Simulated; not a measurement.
Cost and result for the atomization energy of CH7BOSi (`BOC[SiH3]`) (11 atoms, 10 bonds).

```json
{"atom": "B1", "x (Å)": "2.054", "y (Å)": "0.102", "z (Å)": "-0.371"}
{"atom": "O2", "x (Å)": "0.963", "y (Å)": "0.675", "z (Å)": "0.155"}
{"atom": "C3", "x (Å)": "-0.329", "y (Å)": "0.527", "z (Å)": "-0.426"}
{"atom": "Si4", "x (Å)": "-1.462", "y (Å)": "-0.453", "z (Å)": "0.731"}
{"atom": "H5", "x (Å)": "3.086", "y (Å)": "0.276", "z (Å)": "0.208"}
{"atom": "H6", "x (Å)": "1.968", "y (Å)": "-0.549", "z (Å)": "-1.379"}
{"atom": "H7", "x (Å)": "-0.740", "y (Å)": "1.527", "z (Å)": "-0.592"}
{"atom": "H8", "x (Å)": "-0.257", "y (Å)": "0.031", "z (Å)": "-1.401"}
{"atom": "H9", "x (Å)": "-0.898", "y (Å)": "-1.813", "z (Å)": "0.938"}
{"atom": "H10", "x (Å)": "-1.582", "y (Å)": "0.238", "z (Å)": "2.039"}
{"atom": "H11", "x (Å)": "-2.804", "y (Å)": "-0.560", "z (Å)": "0.098"}
```

Total charge 0; spin multiplicity 1. Geometry: relaxed with PBE0-D4/def2-TZVP. It is one conformer, not always the lowest. Program: an electronic-structure code. All runs use 2 threads of an Arm Neoverse V1 on a shared host. Times are those of one run each, without the atoms' runs, and a repeat can differ threefold. Electronic energies, without spin–orbit coupling; frozen cores. CCSD(T)/CBS adds CCSD(T) − MP2 in def2-TZVPP to the MP2 limit, and its time is that of the two runs behind it. T1 = 0.014. HSE06 is the plane-wave form, built on full-range PBE exchange.

CCSD(T)/CBS is a level of theory with its own doubt, some kJ/mol a heavy atom from the limit and from the frozen cores, so smaller differences don't rank the functionals.

| level | functions | wall time | atomization (kcal/mol) | difference from CCSD(T)/CBS | per bond |
| --- | --- | --- | --- | --- | --- |
| revPBE-D4/def2-TZVPP | 233 | 2.8 s | 912.5 | -11.2 | -1.1 |
| BLYP-D4/def2-TZVPP | 233 | 2.8 s | 922.4 | -1.3 | -0.1 |
| PBE-D4/def2-TZVPP (with forces) | 233 | 3.5 s | 931.4 | 7.7 | 0.8 |
| BHLYP-D4/def2-TZVPP | 233 | 3.6 s | 907.9 | -15.8 | -1.6 |
| PBE0-D4/def2-TZVPP | 233 | 3.6 s | 920.6 | -3.1 | -0.3 |
| CAM-B3LYP-D4/def2-TZVPP | 233 | 4 s | 932.2 | 8.5 | 0.8 |
| HSE06-D4/def2-TZVPP | 233 | 4 s | 921.2 | -2.5 | -0.3 |
| CCSD(T)/def2-SVP | 95 | 4.2 s | 879.8 | -43.9 | -4.4 |
| r2SCANh-D4/def2-TZVPP | 233 | 6.5 s | 922.2 | -1.5 | -0.2 |
| PBE-QIDH/def2-TZVPP | 233 | 7 s | 916.5 | -7.2 | -0.7 |
| MP2/def2-QZVPP | 451 | 30 s | 922.7 | -1.0 | -0.1 |
| CCSD(T)/def2-TZVPP | 233 | 7.7 min | 902.8 | -20.9 | -2.1 |
| CCSD(T)/CBS(def2) | – | 8.2 min | 923.7 | 0.0 | 0.0 |

From PBE to PBE0 (25 % exact exchange), in def2-TZVPP and without D4, the atomization energy moves by −10.1 kcal/mol: exact exchange takes away binding that semilocal exchange gives to molecules. At CCSD(T), def2-SVP lies −43.9 kcal/mol from the extrapolated value and def2-TZVPP −20.9 kcal/mol: correlation converges slowly with the basis, and small sets miss more of it in the bonded molecule than in its fragments. The D4 term adds +7.0 kcal/mol with B3LYP and +3.7 kcal/mol with PBE0; it sums over pairs of atoms, weighted by their polarisabilities, and B3LYP, whose exchange is more repulsive, gets the larger term.

B3LYP here is the variant with VWN-RPA as its local correlation; programs differ in this.
